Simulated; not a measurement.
All-electron atom: the radium ion Ra+ in [Rn] 5f0.5 7p0.5 (fractional occupations, a model configuration).

Calculated with a radial shooting solver on a logarithmic mesh with Libxc functionals: Dirac Kohn-Sham, PBE, spin-unpolarised, spherical densities, point nucleus; open shells fill j = l - 1/2 first.

Energy parts (eV):
part                       energy
total                  -681643.29
kinetic                 817717.68
electron-nucleus      -1744057.21
Hartree                 256712.80
exchange-correlation    -12016.56

Orbitals (lengths in bohr, moments of r in powers of bohr; r(max) is where P^2 peaks):
| orbital | occ. | eigenvalue (eV) | <r^2> | r(max) | <r> | <1/r> | small-component weight |
|---|---|---|---|---|---|---|---|
| 1s1/2 | 2 | -104028.7 | 0.0002958 | 0.008768 | 0.01455 | 113.8 | 1.15e-01 |
| 2s1/2 | 2 | -19101.73 | 0.004392 | 0.05186 | 0.06041 | 28.49 | 2.69e-02 |
| 2p1/2 | 2 | -18387.97 | 0.003055 | 0.03743 | 0.04921 | 28.40 | 2.70e-02 |
| 2p3/2 | 4 | -15311.27 | 0.004227 | 0.04586 | 0.05890 | 21.65 | 2.32e-02 |
| 3s1/2 | 2 | -4741.047 | 0.02841 | 0.1461 | 0.1571 | 10.40 | 9.16e-03 |
| 3p1/2 | 2 | -4418.102 | 0.02565 | 0.1356 | 0.1480 | 10.30 | 9.10e-03 |
| 3p3/2 | 4 | -3717.712 | 0.03185 | 0.1525 | 0.1655 | 8.523 | 8.00e-03 |
| 3d3/2 | 4 | -3199.846 | 0.02405 | 0.1177 | 0.1431 | 8.426 | 7.89e-03 |
| 3d5/2 | 6 | -3054.692 | 0.02571 | 0.1223 | 0.1484 | 8.052 | 7.60e-03 |
| 4s1/2 | 2 | -1166.891 | 0.1334 | 0.3264 | 0.3436 | 4.445 | 3.26e-03 |
| 4p1/2 | 2 | -1023.636 | 0.1340 | 0.3229 | 0.3429 | 4.331 | 3.16e-03 |
| 4p3/2 | 4 | -845.3423 | 0.1628 | 0.3561 | 0.3786 | 3.719 | 2.73e-03 |
| 4d3/2 | 4 | -615.3038 | 0.1647 | 0.3450 | 0.3779 | 3.533 | 2.52e-03 |
| 4d5/2 | 6 | -582.2042 | 0.1742 | 0.3548 | 0.3888 | 3.402 | 2.42e-03 |
| 4f5/2 | 6 | -281.1211 | 0.1749 | 0.3060 | 0.3850 | 3.112 | 2.07e-03 |
| 4f7/2 | 8 | -272.8919 | 0.1799 | 0.3103 | 0.3907 | 3.062 | 2.03e-03 |
| 5s1/2 | 2 | -246.6372 | 0.5997 | 0.6897 | 0.7323 | 1.928 | 9.84e-04 |
| 5p1/2 | 2 | -193.4535 | 0.6631 | 0.7143 | 0.7682 | 1.813 | 8.92e-04 |
| 5p3/2 | 4 | -154.3688 | 0.8107 | 0.7869 | 0.8495 | 1.589 | 7.52e-04 |
| 5d3/2 | 4 | -77.4316 | 1.094 | 0.8680 | 0.9797 | 1.351 | 5.66e-04 |
| 5d5/2 | 6 | -71.8907 | 1.165 | 0.8932 | 1.011 | 1.303 | 5.35e-04 |
| 6s1/2 | 2 | -40.2677 | 3.159 | 1.523 | 1.681 | 0.7828 | 2.16e-04 |
| 6p1/2 | 2 | -26.2906 | 4.136 | 1.693 | 1.916 | 0.6787 | 1.64e-04 |
| 6p3/2 | 4 | -20.6830 | 5.290 | 1.901 | 2.166 | 0.5905 | 1.28e-04 |
| 7p1/2 | 0.5 | -5.3314 | 32.64 | 4.792 | 5.399 | 0.2302 | 2.07e-05 |
| 7p3/2 | 0 | -4.7287 | 39.73 | 5.372 | 5.967 | 0.2072 | 1.73e-05 |
| 5f5/2 | 0.5 | -2.4402 | 23.78 | 1.501 | 4.029 | 0.4205 | 7.36e-05 |
| 5f7/2 | 0 | -2.3015 | 29.57 | 1.578 | 4.545 | 0.3736 | 5.98e-05 |

The highest occupied level is 5f5/2 at -2.440 eV. The configuration is held as typed, so some empty levels lie below it. The density falls to 0.001 e/bohr^3 at r = 4.47 bohr.

Run time: the calculation behind this took 0.2 s of wall time on one thread (processor not recorded).
